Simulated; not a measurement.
## Molecular dynamics of CH$_{7}$BClNO$_{2}$

Input file:

```yaml
crystal:
  periodic: [false, false, false]
  atoms:
    - { symbol: B, position_ang: [0.7343, 0.3704, 0.7873] }
    - { symbol: Cl, position_ang: [2.122, 0.9641, -0.7795] }
    - { symbol: O, position_ang: [0.508, 1.4152, 1.6142] }
    - { symbol: O, position_ang: [1.0968, -0.8538, 1.2283] }
    - { symbol: H, position_ang: [0.46, 0.7885, -1.3191] }
    - { symbol: "N", position_ang: [-0.5261, 0.4145, -0.5031] }
    - { symbol: C, position_ang: [-1.2381, -0.7942, -0.8631] }
    - { symbol: H, position_ang: [0.9356, 1.3484, 2.4666] }
    - { symbol: H, position_ang: [1.302, -1.5106, 0.567] }
    - { symbol: H, position_ang: [-1.1401, 1.1983, -0.3236] }
    - { symbol: H, position_ang: [-1.8068, -1.1768, -0.0125] }
    - { symbol: H, position_ang: [-1.9255, -0.609, -1.6912] }
    - { symbol: H, position_ang: [-0.5221, -1.5548, -1.1712] }
magnetization:
  spin_polarized: true
basis:
  gaussian: { orbitals: STO-3G }
hamiltonian:
  xc: pbe
md:
  timestep: 0.5
  n_steps: 150
  ensemble: nve
  temperature: 1000.0
  initial_velocities: maxwell_boltzmann
  seed: 710885
```

Command:

```bash
$ dft run input.yaml --threads 1 --pin off --max-ram 2048MiB --backend cpu --events-out ev --progress --plain --runs-dir out
```

It starts from a rough guess of a transition structure, not a stationary point.

Output, in part (one step line in 6, the closing report, with atoms numbered from 0):

```
md step     0: t =     0.00 fs  T =  1000.0 K  F+E_penalty+E_count = -19687.85987841 eV  E_kin = 1.421860 eV  conserved = -19686.43801843 eV  (24 SCF iters)
md step     6: t =     3.00 fs  T =  1106.0 K  F+E_penalty+E_count = -19688.00997337 eV  E_kin = 1.572608 eV  conserved = -19686.43736528 eV  (29 SCF iters)
md step    12: t =     6.00 fs  T =  1192.2 K  F+E_penalty+E_count = -19688.13800697 eV  E_kin = 1.695197 eV  conserved = -19686.44280950 eV  (26 SCF iters)
md step    18: t =     9.00 fs  T =  1011.7 K  F+E_penalty+E_count = -19687.87175973 eV  E_kin = 1.438459 eV  conserved = -19686.43330102 eV  (28 SCF iters)
md step    24: t =    12.00 fs  T =   673.2 K  F+E_penalty+E_count = -19687.38641446 eV  E_kin = 0.957141 eV  conserved = -19686.42927332 eV  (29 SCF iters)
md step    30: t =    15.00 fs  T =   998.8 K  F+E_penalty+E_count = -19687.85537605 eV  E_kin = 1.420084 eV  conserved = -19686.43529158 eV  (29 SCF iters)
md step    36: t =    18.00 fs  T =   597.1 K  F+E_penalty+E_count = -19687.27304397 eV  E_kin = 0.848977 eV  conserved = -19686.42406656 eV  (25 SCF iters)
md step    42: t =    21.00 fs  T =  1054.7 K  F+E_penalty+E_count = -19687.93778557 eV  E_kin = 1.499621 eV  conserved = -19686.43816501 eV  (29 SCF iters)
md step    48: t =    24.00 fs  T =   820.6 K  F+E_penalty+E_count = -19687.59700674 eV  E_kin = 1.166814 eV  conserved = -19686.43019236 eV  (27 SCF iters)
md step    54: t =    27.00 fs  T =   620.2 K  F+E_penalty+E_count = -19687.30610252 eV  E_kin = 0.881812 eV  conserved = -19686.42429065 eV  (25 SCF iters)
md step    60: t =    30.00 fs  T =  1061.7 K  F+E_penalty+E_count = -19687.94685014 eV  E_kin = 1.509631 eV  conserved = -19686.43721867 eV  (29 SCF iters)
md step    66: t =    33.00 fs  T =   806.2 K  F+E_penalty+E_count = -19687.57715140 eV  E_kin = 1.146339 eV  conserved = -19686.43081236 eV  (28 SCF iters)
md step    72: t =    36.00 fs  T =   771.2 K  F+E_penalty+E_count = -19687.52442454 eV  E_kin = 1.096548 eV  conserved = -19686.42787618 eV  (25 SCF iters)
md step    78: t =    39.00 fs  T =  1332.9 K  F+E_penalty+E_count = -19688.33558357 eV  E_kin = 1.895162 eV  conserved = -19686.44042125 eV  (28 SCF iters)
md step    84: t =    42.00 fs  T =   753.3 K  F+E_penalty+E_count = -19687.49742140 eV  E_kin = 1.071091 eV  conserved = -19686.42633054 eV  (29 SCF iters)
md step    90: t =    45.00 fs  T =   782.0 K  F+E_penalty+E_count = -19687.54569955 eV  E_kin = 1.111924 eV  conserved = -19686.43377571 eV  (27 SCF iters)
md step    96: t =    48.00 fs  T =  1036.6 K  F+E_penalty+E_count = -19687.91414484 eV  E_kin = 1.473971 eV  conserved = -19686.44017417 eV  (29 SCF iters)
md step   102: t =    51.00 fs  T =   801.1 K  F+E_penalty+E_count = -19687.56532203 eV  E_kin = 1.139050 eV  conserved = -19686.42627156 eV  (30 SCF iters)
md step   108: t =    54.00 fs  T =  1208.7 K  F+E_penalty+E_count = -19688.15930182 eV  E_kin = 1.718583 eV  conserved = -19686.44071843 eV  (29 SCF iters)
md step   114: t =    57.00 fs  T =  1077.8 K  F+E_penalty+E_count = -19687.97049820 eV  E_kin = 1.532477 eV  conserved = -19686.43802161 eV  (29 SCF iters)
md step   120: t =    60.00 fs  T =   695.9 K  F+E_penalty+E_count = -19687.41608181 eV  E_kin = 0.989443 eV  conserved = -19686.42663847 eV  (30 SCF iters)
md step   126: t =    63.00 fs  T =   965.3 K  F+E_penalty+E_count = -19687.81298349 eV  E_kin = 1.372579 eV  conserved = -19686.44040476 eV  (29 SCF iters)
md step   132: t =    66.00 fs  T =   987.3 K  F+E_penalty+E_count = -19687.84110453 eV  E_kin = 1.403859 eV  conserved = -19686.43724548 eV  (28 SCF iters)
md step   138: t =    69.00 fs  T =   684.4 K  F+E_penalty+E_count = -19687.40018330 eV  E_kin = 0.973139 eV  conserved = -19686.42704462 eV  (30 SCF iters)
md step   144: t =    72.00 fs  T =   952.5 K  F+E_penalty+E_count = -19687.79470123 eV  E_kin = 1.354392 eV  conserved = -19686.44030876 eV  (29 SCF iters)
md step   150: t =    75.00 fs  T =   781.1 K  F+E_penalty+E_count = -19687.54318326 eV  E_kin = 1.110587 eV  conserved = -19686.43259641 eV  (28 SCF iters)
Total energy: -19687.54320945 eV, -723.5038682511 hartree
Atom 0 at     0.069212     0.191899     1.135787 Å, force     3.334218     1.499841     1.425237 eV/Å
Atom 1 at     2.366898     1.155775    -1.207273 Å, force    -1.431473    -0.487180    -0.065613 eV/Å
Atom 2 at     0.450519     1.363320     1.865183 Å, force    -3.666209     0.328914    -3.334747 eV/Å
Atom 3 at     0.840617    -0.937868     1.487522 Å, force    -0.854441     1.439825     1.341508 eV/Å
Atom 4 at     0.944386     0.684607    -0.983117 Å, force     1.086786     0.056984     0.538179 eV/Å
Atom 5 at    -0.382512     0.355164    -0.229511 Å, force     0.445024    -6.111293    -1.067120 eV/Å
Atom 6 at    -1.149433    -0.877919    -0.911594 Å, force     1.404150     1.273426    -0.056391 eV/Å
Atom 7 at     1.046681     0.926347     2.471903 Å, force     2.863917    -1.370417     3.252993 eV/Å
Atom 8 at     0.493141    -1.655106     0.901929 Å, force    -0.295103    -1.819788    -1.196017 eV/Å
Atom 9 at    -0.719230     1.210838    -0.545622 Å, force    -2.514105     4.065617    -1.096620 eV/Å
Atom 10 at    -1.741404    -1.571333    -0.288878 Å, force     0.024603     0.419839     1.033704 eV/Å
Atom 11 at    -1.856011    -0.419212    -1.606151 Å, force    -0.246796     0.072308    -0.744241 eV/Å
Atom 12 at    -0.417980    -1.538944    -1.448985 Å, force    -0.150571     0.631924    -0.030872 eV/Å
Dipole moment:    -1.152066    -0.652363     0.262147 e Å
```

All steps were run. The conserved energy stayed within 1.2 meV per atom of its start (net change 0.42 meV per atom), so the integration is sound. A run of 0.075 ps of so small a system gives no equilibrium averages. The orbitals were unrestricted but ended closed-shell. Limits of this set-up: minimal basis.

The planned step would form B1–N6, Cl2–H5 and break B1–Cl2, H5–N6. These pairs go: B1–N6 1.80 → 1.45 Å, Cl2–H5 1.76 → 1.52 Å, B1–Cl2 2.18 → 3.42 Å, H5–N6 1.33 → 1.56 Å. In the last frame they stand as after the step (other bonds may differ from the relaxed reactants and products). It ends as CH6BNO2 + ClH. Pairs count as bonded within 1.25 times the sum of covalent radii (0.12 Å more for H–H).

Last frame:

```xyz
13
Properties=species:S:1:pos:R:3
B 0.069 0.192 1.136
Cl 2.367 1.156 -1.207
O 0.451 1.363 1.865
O 0.841 -0.938 1.488
H 0.944 0.685 -0.983
N -0.383 0.355 -0.230
C -1.149 -0.878 -0.912
H 1.047 0.926 2.472
H 0.493 -1.655 0.902
H -0.719 1.211 -0.546
H -1.741 -1.571 -0.289
H -1.856 -0.419 -1.606
H -0.418 -1.539 -1.449
```

The run took 8.9 min on 1 thread of Arm Neoverse V2, with other jobs on the host, peak memory 0.12 GiB.
